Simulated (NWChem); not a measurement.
System: C$_{2}$H$_{2}$O$_{3}$; SMILES C1OC(O1)=O

```xyz
7

O      0.0000     0.0000     1.7483
C      0.0000     0.0000     0.5734
O      0.0000    -1.0089    -0.3432
C      0.0000     0.0000    -1.3381
O      0.0000     1.0089    -0.3432
H     -0.9151     0.0000    -1.9501
H      0.9151     0.0000    -1.9501
```
Atoms are numbered in this order, from 1.

Program: NWChem. Geometry: optimised at PBE0/def2-SVP. Atomic charges in e: unrestrained fits to the electrostatic potential beside Mulliken populations; buried atoms are poorly determined by the fit.

Q: Predict the results for B3LYP/def2-SVP. Quantities: ESP O1; Mulliken O1; ESP C2; Mulliken C2; ESP O3; Mulliken O3; ESP C4; Mulliken C4; ESP O5; Mulliken O5; relative RMS misfit of the potential (%).

A: The ESP O1 comes out as -0.51, the Mulliken O1 comes out as -0.14 and the ESP C2 is 0.94. The Mulliken C2 is 0.28 and the ESP O3 comes out as -0.51. The Mulliken O3 is -0.29. The ESP C4 is 0.60, the Mulliken C4 is 0.33 and the ESP O5 is -0.51. The Mulliken O5 comes out as -0.29 and the relative RMS misfit of the potential (%) comes out as 15.
